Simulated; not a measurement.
The numbers below are computed, except where a source is named.
Species: Cf2+. Configuration: [Rn] 5f10.

Level of theory: Dirac Kohn-Sham, PBE, spin-unpolarised, spherical densities, point nucleus; open shells fill j = l - 1/2 first (a radial shooting solver on a logarithmic mesh with Libxc functionals).

Energy parts (hartree):
total: -33108.5761
kinetic: 42295.3888
electron-nucleus: -87047.4944
Hartree: 12183.0849
exchange-correlation: -539.5555

Orbitals (lengths in bohr, moments of r in powers of bohr; r(max) is where P^2 peaks):
| orbital | occ. | eigenvalue (hartree) | <r> | <r^2> | r(max) |
|---|---|---|---|---|---|
| 1s1/2 | 2 | -4978.338 | 0.01237 | 0.0002170 | 0.007182 |
| 2s1/2 | 2 | -953.0878 | 0.05106 | 0.003165 | 0.04389 |
| 2p1/2 | 2 | -920.3663 | 0.04099 | 0.002151 | 0.03074 |
| 2p3/2 | 4 | -726.5734 | 0.05209 | 0.003310 | 0.04050 |
| 3s1/2 | 2 | -245.6764 | 0.1334 | 0.02055 | 0.1244 |
| 3p1/2 | 2 | -230.8979 | 0.1249 | 0.01835 | 0.1147 |
| 3p3/2 | 4 | -185.4982 | 0.1448 | 0.02440 | 0.1340 |
| 3d3/2 | 4 | -162.8918 | 0.1244 | 0.01816 | 0.1025 |
| 3d5/2 | 6 | -154.0507 | 0.1301 | 0.01975 | 0.1075 |
| 4s1/2 | 2 | -65.18553 | 0.2884 | 0.09405 | 0.2761 |
| 4p1/2 | 2 | -58.42273 | 0.2858 | 0.09314 | 0.2716 |
| 4p3/2 | 4 | -46.21300 | 0.3240 | 0.1192 | 0.3081 |
| 4d3/2 | 4 | -35.70201 | 0.3183 | 0.1167 | 0.2949 |
| 4d5/2 | 6 | -33.51464 | 0.3293 | 0.1247 | 0.3050 |
| 4f5/2 | 6 | -19.66744 | 0.3132 | 0.1142 | 0.2557 |
| 4f7/2 | 8 | -19.06804 | 0.3185 | 0.1179 | 0.2600 |
| 5s1/2 | 2 | -15.21791 | 0.5896 | 0.3888 | 0.5643 |
| 5p1/2 | 2 | -12.47602 | 0.6090 | 0.4168 | 0.5772 |
| 5p3/2 | 4 | -9.37676 | 0.6898 | 0.5343 | 0.6506 |
| 5d3/2 | 4 | -5.40842 | 0.7585 | 0.6537 | 0.6917 |
| 5d5/2 | 6 | -4.94908 | 0.7865 | 0.7029 | 0.7149 |
| 6s1/2 | 2 | -2.57836 | 1.305 | 1.905 | 1.190 |
| 6p1/2 | 2 | -1.77658 | 1.458 | 2.393 | 1.293 |
| 6p3/2 | 4 | -1.29970 | 1.724 | 3.352 | 1.508 |
| 5f5/2 | 6 | -0.69314 | 1.167 | 1.688 | 0.8646 |
| 5f7/2 | 4 | -0.63368 | 1.211 | 1.830 | 0.8831 |

The highest occupied level is 5f7/2 at -17.243 eV. Summed over all electrons, <r^2> = 54.12 bohr^2, which gives a Langevin (diamagnetic) susceptibility term of -42.9 x 10^-6 cm^3/mol. For comparison, the ionisation energy in NIST's Atomic Spectra Database is 22.4 eV (semi-empirical). In exact Kohn-Sham theory the highest level is minus the ionisation energy, but local and semilocal functionals leave it too shallow, through self-interaction and a potential that decays too fast; potentials with the right tail come closer.

Run on one thread of a shared host, so times are rough (Arm Neoverse V2): 0.21 s of CPU time, 0.21 s wall, 15 iterations on 2587 mesh points.

Beside tabulated values, note that spin-unpolarised runs miss the spin-polarisation part of the exchange energy of open shells.
